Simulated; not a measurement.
Input (r2SCANh/def2-TZVPD):

Input:
```yaml
crystal:
  periodic: [false, false, false]
  atoms:
    - {symbol: C, position_ang: [1.93247872, -0.08126440, 0.33074858]}
    - {symbol: C, position_ang: [0.69176641, -0.29335810, 0.02596781]}
    - {symbol: C, position_ang: [-0.61454548, -0.46758402, -0.12127848]}
    - {symbol: O, position_ang: [-1.56059938, 0.62372403, -0.10743010]}
    - {symbol: H, position_ang: [2.60144646, 0.10003207, -0.52662456]}
    - {symbol: H, position_ang: [-1.13045468, -1.41076118, -0.23471314]}
    - {symbol: H, position_ang: [-1.04439465, 1.37417593, 0.20815091]}
basis:
  gaussian:
    orbitals: def2-TZVPD
hamiltonian:
  xc: {name: r2SCANh}
total_charge: -1
output: {forces: true}
```

End of the output:

```
mean field evaluation 4: about -5202.5901 eV, gradient 1.2e1 eV
mean field evaluation 8: about -5202.9259 eV, gradient 1.2e-1 eV
mean field evaluation 16: about -5202.9188 eV, gradient 8.2e-3 eV
mean field -5202.91882439 eV, -191.2037401314 hartree, gradient 7.7e-5 eV, S^2 0.000000; 0 other end points of the search recorded, 0 dependent functions left out
the calculation of the forces begins
reference -5202.91883933 eV, -191.2037406802 hartree; 15, 15 occupied and 163, 163 virtual orbitals, 859 factors
Total energy: -5202.91883933 eV, -191.2037406802 hartree
Atom 0 at     1.932479    -0.081264     0.330749 Å, force    -0.054417     0.002372    -0.031296 eV/Å
Atom 1 at     0.691766    -0.293358     0.025968 Å, force     0.010629     0.034931    -0.028229 eV/Å
Atom 2 at    -0.614545    -0.467584    -0.121278 Å, force    -0.094932     0.108386     0.018440 eV/Å
Atom 3 at    -1.560599     0.623724    -0.107430 Å, force     0.210704    -0.051682     0.052327 eV/Å
Atom 4 at     2.601446     0.100032    -0.526625 Å, force    -0.041974    -0.011082     0.039200 eV/Å
Atom 5 at    -1.130455    -1.410761    -0.234713 Å, force     0.011630     0.014954    -0.002372 eV/Å
Atom 6 at    -1.044395     1.374176     0.208151 Å, force    -0.041639    -0.097878    -0.048069 eV/Å
Dipole moment:    -0.718078     0.188020    -0.318188 e Å
```
